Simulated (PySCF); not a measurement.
Magnetic shielding above rings: a mixed set.

Probes without a nucleus sit at each ring's centroid and 1 Å off its mean plane on both sides; NICS is minus the shielding there, NICSzz its component along the normal. Level: GIAO PBE0/pcSseg-1 (PySCF, non-relativistic, gas phase) on the GFN2-xTB geometries, one conformer each. Atom numbers follow the mapped SMILES.

**Question.** Order these rings by mean NICS(1)zz, lowest (most negative) first (ppm).
A. ring C2–P3–C4–P5–C6–P9 in `[CH3:1][c:2]1[p:3][cH:4][p:5][c:6]([C:7]#[N:8])[p:9]1`
B. ring C4–C5–C6–S7 in `[CH3:1][CH2:2][CH2:3][C@@H:4]1[CH2:5][CH2:6][S:7]1`
C. ring C3–C4–N5–N6–N10 in `[CH3:1][O:2][c:3]1[cH:4][n:5][n:6]([CH:7]([CH3:8])[CH3:9])[n:10]1`
D. ring C2–S3–C4–C8–C10 in `[CH3:1][c:2]1[s:3][c:4]([C:5](=[O:6])[Cl:7])[c:8]([CH3:9])[c:10]1[CH3:11]`
E. ring P5–C6–C7–C8–C9 in `[CH3:1][C:2](=[O:3])[CH2:4][P:5]1[CH2:6][CH:7]=[CH:8][CH2:9]1`
F. ring N4–C5–C6 in `[CH2:1]=[CH:2][C@@:3]1([N:4]2[CH2:5][CH2:6]2)[CH2:7][CH2:8][SiH2:9]1`
G. ring C5–C6–P7–C8–O9 in `[CH3:1][C:2]([CH3:3])([CH3:4])[c:5]1[cH:6][p:7][cH:8][o:9]1`

**Answer.** C (-29.4), G (-25.2), F (-24.1), A (-22.4), D (-19.8), E (-5.7), B (7.9).

| SMILES | ring | NICS(0) | NICS(1) | NICS(1)zz | HOMA | rms pucker (Å) | ring atoms with four or more neighbours |
| --- | --- | --- | --- | --- | --- | --- | --- |
| COc1cnn(C(C)C)n1 | 5-membered ring with 3 N; formal bonds all aromatic | -13.1 | -12.3 | -29.4 | 0.98 | 0.00 | 0 |
| CC(C)(C)c1cpco1 | 5-membered ring with O and P; formal bonds all aromatic | -11.3 | -10.8 | -25.2 | 0.50 | 0.00 | 0 |
| C=C[C@@]1(N2CC2)CC[SiH2]1 | 3-membered ring with N; formal bonds all single | -46.3 | -7.8 | -24.1 | – | 0.00 | 2 |
| Cc1pcpc(C#N)p1 | 6-membered ring with 3 P; formal bonds all aromatic | -6.4 | -9.6 | -22.4 | 0.76 | 0.00 | 0 |
| Cc1sc(C(=O)Cl)c(C)c1C | 5-membered ring with S; formal bonds all aromatic | -10.4 | -10.1 | -19.8 | 0.85 | 0.00 | 0 |
| CC(=O)CP1CC=CC1 | 5-membered ring with P; formal bonds 1 double, 4 single | -3.9 | -3.9 | -5.7 | – | 0.09 | 2 |
| CCC[C@@H]1CCS1 | 4-membered ring with S; formal bonds all single | -0.7 | 1.1 | 7.9 | – | 0.06 | 3 |

NICS(0) gives another order. The isotropic NICS(1) gives another order. Over the 4 rings with a HOMA value its correlation coefficient with NICS(1)zz is -0.19. HOMA uses Krygowski's 1993 parameters; it is left out where a ring has a four-coordinate atom, a triple bond, no multiple bond or a kind of bond without parameters. NICS(1) and NICS(1)zz are means over the two faces.

Cost: 7 timed runs behind this (PBE0/pcSseg-1 NMR shielding; inputs of 13 to 22 atoms) needed 32 s to 2.3 min of wall time each (median 94 s), on one thread of various Arm Neoverse processors (where recorded). Some hosts were shared, so the times are rough.
